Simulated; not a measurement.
# Molecular dynamics of C₃H₆AlClF₂

input.yaml

```yaml
crystal:
  periodic: [false, false, false]
  atoms:
    - { symbol: C, position_ang: [-1.792407, 1.015053, -0.362946] }
    - { symbol: Al, position_ang: [-0.435077, 0.396178, 0.821646] }
    - { symbol: C, position_ang: [0.545859, -1.232223, 0.338042] }
    - { symbol: Cl, position_ang: [-0.137897, -2.404932, -0.896409] }
    - { symbol: C, position_ang: [1.671705, -0.36316, -0.30678] }
    - { symbol: F, position_ang: [2.932607, -0.468811, 0.222672] }
    - { symbol: F, position_ang: [1.185637, 0.992645, 0.066461] }
    - { symbol: H, position_ang: [-2.789485, 0.731864, -0.011859] }
    - { symbol: H, position_ang: [-1.794414, 2.106586, -0.450655] }
    - { symbol: H, position_ang: [-1.690388, 0.611973, -1.375051] }
    - { symbol: H, position_ang: [-0.340962, 0.804374, 2.257286] }
    - { symbol: H, position_ang: [0.978346, -1.846321, 1.143959] }
    - { symbol: H, position_ang: [1.687076, -0.378026, -1.431667] }
basis:
  gaussian: { orbitals: STO-3G }
hamiltonian:
  xc: pbe0
md:
  timestep: 0.5
  n_steps: 148
  ensemble: nve
  temperature: 700.0
  initial_velocities: maxwell_boltzmann
  seed: 423633
  masses: [{ species: H, mass: 10.0 }]
scf:
  lower_state_search: "off"
```

Command:

```bash
$ dft run input.yaml --threads 1 --pin off --max-ram 2048MiB --backend cpu --events-out ev --progress --plain --runs-dir out
```

It starts from a relaxed structure.

Output, in part (one step line in 2, the closing report, with atoms numbered from 0):

```
md step     0: t =     0.00 fs  T =   700.0 K  F+E_penalty+E_count = -27416.46796909 eV  E_kin = 0.995302 eV  conserved = -27415.47266710 eV  (13 SCF iters)
md step     2: t =     1.00 fs  T =   685.6 K  F+E_penalty+E_count = -27416.44749097 eV  E_kin = 0.974872 eV  conserved = -27415.47261863 eV  (19 SCF iters)
md step     4: t =     2.00 fs  T =   645.4 K  F+E_penalty+E_count = -27416.39010501 eV  E_kin = 0.917694 eV  conserved = -27415.47241076 eV  (19 SCF iters)
md step     6: t =     3.00 fs  T =   588.8 K  F+E_penalty+E_count = -27416.30923530 eV  E_kin = 0.837136 eV  conserved = -27415.47209949 eV  (19 SCF iters)
md step     8: t =     4.00 fs  T =   529.4 K  F+E_penalty+E_count = -27416.22450442 eV  E_kin = 0.752715 eV  conserved = -27415.47178961 eV  (13 SCF iters)
md step    10: t =     5.00 fs  T =   480.8 K  F+E_penalty+E_count = -27416.15522254 eV  E_kin = 0.683626 eV  conserved = -27415.47159609 eV  (13 SCF iters)
md step    12: t =     6.00 fs  T =   451.4 K  F+E_penalty+E_count = -27416.11345536 eV  E_kin = 0.641870 eV  conserved = -27415.47158497 eV  (12 SCF iters)
md step    14: t =     7.00 fs  T =   441.9 K  F+E_penalty+E_count = -27416.10003371 eV  E_kin = 0.628294 eV  conserved = -27415.47173961 eV  (12 SCF iters)
md step    16: t =     8.00 fs  T =   445.6 K  F+E_penalty+E_count = -27416.10549092 eV  E_kin = 0.633515 eV  conserved = -27415.47197639 eV  (12 SCF iters)
md step    18: t =     9.00 fs  T =   452.1 K  F+E_penalty+E_count = -27416.11508690 eV  E_kin = 0.642893 eV  conserved = -27415.47219346 eV  (12 SCF iters)
md step    20: t =    10.00 fs  T =   452.0 K  F+E_penalty+E_count = -27416.11503997 eV  E_kin = 0.642723 eV  conserved = -27415.47231711 eV  (12 SCF iters)
md step    22: t =    11.00 fs  T =   439.5 K  F+E_penalty+E_count = -27416.09719326 eV  E_kin = 0.624873 eV  conserved = -27415.47232050 eV  (12 SCF iters)
md step    24: t =    12.00 fs  T =   414.0 K  F+E_penalty+E_count = -27416.06087745 eV  E_kin = 0.588660 eV  conserved = -27415.47221750 eV  (19 SCF iters)
md step    26: t =    13.00 fs  T =   379.9 K  F+E_penalty+E_count = -27416.01216873 eV  E_kin = 0.540118 eV  conserved = -27415.47205076 eV  (19 SCF iters)
md step    28: t =    14.00 fs  T =   344.2 K  F+E_penalty+E_count = -27415.96134502 eV  E_kin = 0.489473 eV  conserved = -27415.47187241 eV  (19 SCF iters)
md step    30: t =    15.00 fs  T =   314.9 K  F+E_penalty+E_count = -27415.91944968 eV  E_kin = 0.447710 eV  conserved = -27415.47173973 eV  (19 SCF iters)
md step    32: t =    16.00 fs  T =   297.6 K  F+E_penalty+E_count = -27415.89480376 eV  E_kin = 0.423111 eV  conserved = -27415.47169239 eV  (19 SCF iters)
md step    34: t =    17.00 fs  T =   294.4 K  F+E_penalty+E_count = -27415.89038999 eV  E_kin = 0.418644 eV  conserved = -27415.47174594 eV  (19 SCF iters)
md step    36: t =    18.00 fs  T =   303.1 K  F+E_penalty+E_count = -27415.90284785 eV  E_kin = 0.430961 eV  conserved = -27415.47188691 eV  (19 SCF iters)
md step    38: t =    19.00 fs  T =   317.4 K  F+E_penalty+E_count = -27415.92342247 eV  E_kin = 0.451350 eV  conserved = -27415.47207236 eV  (19 SCF iters)
md step    40: t =    20.00 fs  T =   329.4 K  F+E_penalty+E_count = -27415.94062717 eV  E_kin = 0.468383 eV  conserved = -27415.47224419 eV  (19 SCF iters)
md step    42: t =    21.00 fs  T =   331.6 K  F+E_penalty+E_count = -27415.94385785 eV  E_kin = 0.471512 eV  conserved = -27415.47234553 eV  (19 SCF iters)
md step    44: t =    22.00 fs  T =   319.7 K  F+E_penalty+E_count = -27415.92696628 eV  E_kin = 0.454630 eV  conserved = -27415.47233612 eV  (19 SCF iters)
md step    46: t =    23.00 fs  T =   294.4 K  F+E_penalty+E_count = -27415.89078020 eV  E_kin = 0.418574 eV  conserved = -27415.47220615 eV  (13 SCF iters)
md step    48: t =    24.00 fs  T =   261.4 K  F+E_penalty+E_count = -27415.84366252 eV  E_kin = 0.371677 eV  conserved = -27415.47198551 eV  (12 SCF iters)
md step    50: t =    25.00 fs  T =   230.5 K  F+E_penalty+E_count = -27415.79951784 eV  E_kin = 0.327774 eV  conserved = -27415.47174392 eV  (12 SCF iters)
md step    52: t =    26.00 fs  T =   212.3 K  F+E_penalty+E_count = -27415.77339411 eV  E_kin = 0.301823 eV  conserved = -27415.47157078 eV  (12 SCF iters)
md step    54: t =    27.00 fs  T =   214.1 K  F+E_penalty+E_count = -27415.77598752 eV  E_kin = 0.304450 eV  conserved = -27415.47153757 eV  (12 SCF iters)
md step    56: t =    28.00 fs  T =   237.5 K  F+E_penalty+E_count = -27415.80930948 eV  E_kin = 0.337647 eV  conserved = -27415.47166233 eV  (12 SCF iters)
md step    58: t =    29.00 fs  T =   276.9 K  F+E_penalty+E_count = -27415.86561073 eV  E_kin = 0.393712 eV  conserved = -27415.47189856 eV  (12 SCF iters)
md step    60: t =    30.00 fs  T =   322.1 K  F+E_penalty+E_count = -27415.93015015 eV  E_kin = 0.457988 eV  conserved = -27415.47216170 eV  (19 SCF iters)
md step    62: t =    31.00 fs  T =   361.6 K  F+E_penalty+E_count = -27415.98643905 eV  E_kin = 0.514075 eV  conserved = -27415.47236438 eV  (19 SCF iters)
md step    64: t =    32.00 fs  T =   386.2 K  F+E_penalty+E_count = -27416.02159829 eV  E_kin = 0.549146 eV  conserved = -27415.47245238 eV  (19 SCF iters)
md step    66: t =    33.00 fs  T =   392.0 K  F+E_penalty+E_count = -27416.02983887 eV  E_kin = 0.557425 eV  conserved = -27415.47241358 eV  (19 SCF iters)
md step    68: t =    34.00 fs  T =   380.5 K  F+E_penalty+E_count = -27416.01332602 eV  E_kin = 0.541054 eV  conserved = -27415.47227204 eV  (19 SCF iters)
md step    70: t =    35.00 fs  T =   357.8 K  F+E_penalty+E_count = -27415.98077499 eV  E_kin = 0.508701 eV  conserved = -27415.47207393 eV  (19 SCF iters)
md step    72: t =    36.00 fs  T =   332.5 K  F+E_penalty+E_count = -27415.94463550 eV  E_kin = 0.472766 eV  conserved = -27415.47186928 eV  (13 SCF iters)
md step    74: t =    37.00 fs  T =   313.7 K  F+E_penalty+E_count = -27415.91775482 eV  E_kin = 0.446046 eV  conserved = -27415.47170887 eV  (12 SCF iters)
md step    76: t =    38.00 fs  T =   308.4 K  F+E_penalty+E_count = -27415.91019697 eV  E_kin = 0.438565 eV  conserved = -27415.47163181 eV  (12 SCF iters)
md step    78: t =    39.00 fs  T =   320.1 K  F+E_penalty+E_count = -27415.92679409 eV  E_kin = 0.455136 eV  conserved = -27415.47165777 eV  (12 SCF iters)
md step    80: t =    40.00 fs  T =   347.5 K  F+E_penalty+E_count = -27415.96590469 eV  E_kin = 0.494122 eV  conserved = -27415.47178265 eV  (12 SCF iters)
md step    82: t =    41.00 fs  T =   385.2 K  F+E_penalty+E_count = -27416.01973428 eV  E_kin = 0.547759 eV  conserved = -27415.47197529 eV  (12 SCF iters)
md step    84: t =    42.00 fs  T =   424.9 K  F+E_penalty+E_count = -27416.07634050 eV  E_kin = 0.604159 eV  conserved = -27415.47218152 eV  (12 SCF iters)
md step    86: t =    43.00 fs  T =   457.7 K  F+E_penalty+E_count = -27416.12305442 eV  E_kin = 0.650718 eV  conserved = -27415.47233635 eV  (19 SCF iters)
md step    88: t =    44.00 fs  T =   477.0 K  F+E_penalty+E_count = -27416.15056036 eV  E_kin = 0.678179 eV  conserved = -27415.47238124 eV  (19 SCF iters)
md step    90: t =    45.00 fs  T =   481.1 K  F+E_penalty+E_count = -27416.15639143 eV  E_kin = 0.684098 eV  conserved = -27415.47229314 eV  (19 SCF iters)
md step    92: t =    46.00 fs  T =   474.2 K  F+E_penalty+E_count = -27416.14628795 eV  E_kin = 0.674187 eV  conserved = -27415.47210069 eV  (19 SCF iters)
md step    94: t =    47.00 fs  T =   464.4 K  F+E_penalty+E_count = -27416.13225157 eV  E_kin = 0.660365 eV  conserved = -27415.47188701 eV  (19 SCF iters)
md step    96: t =    48.00 fs  T =   461.2 K  F+E_penalty+E_count = -27416.12745285 eV  E_kin = 0.655700 eV  conserved = -27415.47175334 eV  (12 SCF iters)
md step    98: t =    49.00 fs  T =   470.1 K  F+E_penalty+E_count = -27416.14012244 eV  E_kin = 0.668358 eV  conserved = -27415.47176454 eV  (12 SCF iters)
md step   100: t =    50.00 fs  T =   490.7 K  F+E_penalty+E_count = -27416.16965266 eV  E_kin = 0.697741 eV  conserved = -27415.47191196 eV  (12 SCF iters)
md step   102: t =    51.00 fs  T =   516.9 K  F+E_penalty+E_count = -27416.20709726 eV  E_kin = 0.734977 eV  conserved = -27415.47212005 eV  (13 SCF iters)
md step   104: t =    52.00 fs  T =   539.6 K  F+E_penalty+E_count = -27416.23959081 eV  E_kin = 0.767295 eV  conserved = -27415.47229558 eV  (13 SCF iters)
md step   106: t =    53.00 fs  T =   551.1 K  F+E_penalty+E_count = -27416.25600515 eV  E_kin = 0.783632 eV  conserved = -27415.47237333 eV  (13 SCF iters)
md step   108: t =    54.00 fs  T =   547.7 K  F+E_penalty+E_count = -27416.25103755 eV  E_kin = 0.778699 eV  conserved = -27415.47233848 eV  (13 SCF iters)
md step   110: t =    55.00 fs  T =   530.4 K  F+E_penalty+E_count = -27416.22640456 eV  E_kin = 0.754191 eV  conserved = -27415.47221384 eV  (13 SCF iters)
md step   112: t =    56.00 fs  T =   504.6 K  F+E_penalty+E_count = -27416.18948398 eV  E_kin = 0.717438 eV  conserved = -27415.47204614 eV  (12 SCF iters)
md step   114: t =    57.00 fs  T =   477.3 K  F+E_penalty+E_count = -27416.15050534 eV  E_kin = 0.678621 eV  conserved = -27415.47188469 eV  (12 SCF iters)
md step   116: t =    58.00 fs  T =   455.5 K  F+E_penalty+E_count = -27416.11939254 eV  E_kin = 0.647619 eV  conserved = -27415.47177356 eV  (13 SCF iters)
md step   118: t =    59.00 fs  T =   444.0 K  F+E_penalty+E_count = -27416.10300055 eV  E_kin = 0.631260 eV  conserved = -27415.47174072 eV  (13 SCF iters)
md step   120: t =    60.00 fs  T =   444.1 K  F+E_penalty+E_count = -27416.10326253 eV  E_kin = 0.631466 eV  conserved = -27415.47179649 eV  (13 SCF iters)
md step   122: t =    61.00 fs  T =   453.4 K  F+E_penalty+E_count = -27416.11659150 eV  E_kin = 0.644664 eV  conserved = -27415.47192724 eV  (13 SCF iters)
md step   124: t =    62.00 fs  T =   466.0 K  F+E_penalty+E_count = -27416.13472223 eV  E_kin = 0.662623 eV  conserved = -27415.47209948 eV  (13 SCF iters)
md step   126: t =    63.00 fs  T =   474.4 K  F+E_penalty+E_count = -27416.14685376 eV  E_kin = 0.674588 eV  conserved = -27415.47226555 eV  (19 SCF iters)
md step   128: t =    64.00 fs  T =   471.4 K  F+E_penalty+E_count = -27416.14263725 eV  E_kin = 0.670260 eV  conserved = -27415.47237698 eV  (19 SCF iters)
md step   130: t =    65.00 fs  T =   452.2 K  F+E_penalty+E_count = -27416.11530660 eV  E_kin = 0.642915 eV  conserved = -27415.47239177 eV  (19 SCF iters)
md step   132: t =    66.00 fs  T =   416.3 K  F+E_penalty+E_count = -27416.06417262 eV  E_kin = 0.591879 eV  conserved = -27415.47229318 eV  (13 SCF iters)
md step   134: t =    67.00 fs  T =   368.2 K  F+E_penalty+E_count = -27415.99564347 eV  E_kin = 0.523545 eV  conserved = -27415.47209811 eV  (12 SCF iters)
md step   136: t =    68.00 fs  T =   316.6 K  F+E_penalty+E_count = -27415.92208577 eV  E_kin = 0.450227 eV  conserved = -27415.47185924 eV  (12 SCF iters)
md step   138: t =    69.00 fs  T =   272.0 K  F+E_penalty+E_count = -27415.85835228 eV  E_kin = 0.386693 eV  conserved = -27415.47165951 eV  (12 SCF iters)
md step   140: t =    70.00 fs  T =   242.8 K  F+E_penalty+E_count = -27415.81680504 eV  E_kin = 0.345233 eV  conserved = -27415.47157213 eV  (12 SCF iters)
md step   142: t =    71.00 fs  T =   232.9 K  F+E_penalty+E_count = -27415.80283034 eV  E_kin = 0.331203 eV  conserved = -27415.47162710 eV  (12 SCF iters)
md step   144: t =    72.00 fs  T =   240.0 K  F+E_penalty+E_count = -27415.81303314 eV  E_kin = 0.341241 eV  conserved = -27415.47179246 eV  (12 SCF iters)
md step   146: t =    73.00 fs  T =   256.8 K  F+E_penalty+E_count = -27415.83709220 eV  E_kin = 0.365096 eV  conserved = -27415.47199624 eV  (12 SCF iters)
md step   148: t =    74.00 fs  T =   274.3 K  F+E_penalty+E_count = -27415.86223119 eV  E_kin = 0.390071 eV  conserved = -27415.47215992 eV  (12 SCF iters)
Total energy: -27415.86225041 eV, -1007.5143545638 hartree
Atom 0 at    -1.954535     1.101542    -0.241313 Å, force    -0.054271    -1.460522     0.298815 eV/Å
Atom 1 at    -0.413481     0.442667     0.774758 Å, force    -0.420595    -0.700970    -0.363290 eV/Å
Atom 2 at     0.554722    -1.351904     0.273041 Å, force    -0.380733     2.476467     0.380150 eV/Å
Atom 3 at    -0.108212    -2.401040    -1.084521 Å, force     0.265331     0.265466    -0.028614 eV/Å
Atom 4 at     1.797122    -0.458949    -0.197409 Å, force    -0.120981     0.602173    -1.044489 eV/Å
Atom 5 at     2.978132    -0.312328     0.498551 Å, force    -0.792982    -0.297634     0.846565 eV/Å
Atom 6 at     1.120806     0.925319    -0.110371 Å, force     1.211140    -1.153730    -0.510500 eV/Å
Atom 7 at    -2.918202     1.129720     0.311474 Å, force     0.718175    -0.371064     0.004775 eV/Å
Atom 8 at    -1.889797     2.104747    -0.664145 Å, force     0.531066     0.009314    -0.319564 eV/Å
Atom 9 at    -2.086535     0.349718    -1.054882 Å, force    -0.220851     0.917682     0.182549 eV/Å
Atom 10 at    -0.147076     0.959731     2.160646 Å, force     0.030757    -0.303049    -0.040251 eV/Å
Atom 11 at     0.841555    -2.053894     1.052022 Å, force     0.304023    -0.264066     0.540705 eV/Å
Atom 12 at     2.156851    -0.613272    -1.267293 Å, force    -1.070080     0.279932     0.053149 eV/Å
Dipole moment:     0.504520     0.217858     0.093604 e Å
```

The run went to its last step. The conserved energy stayed within 0.087 meV per atom of its start (net change 0.039 meV per atom), so the integration is sound. A run of 0.074 ps of so small a system gives no equilibrium averages. Limits of this set-up: minimal basis.

The same pairs are bonded in the first frame and the last. Pairs count as bonded within 1.25 times the sum of covalent radii (0.12 Å more for H–H).

Last frame:

```xyz
13
Properties=species:S:1:pos:R:3
C -1.954 1.101 -0.241
Al -0.413 0.443 0.775
C 0.555 -1.352 0.273
Cl -0.108 -2.401 -1.085
C 1.797 -0.459 -0.197
F 2.978 -0.312 0.499
F 1.121 0.925 -0.110
H -2.918 1.130 0.311
H -1.890 2.105 -0.664
H -2.087 0.350 -1.055
H -0.147 0.960 2.161
H 0.842 -2.054 1.052
H 2.157 -0.613 -1.267
```

The run took 5.8 min on 1 thread of Arm Neoverse V2, on a shared host, peak memory 0.11 GiB.
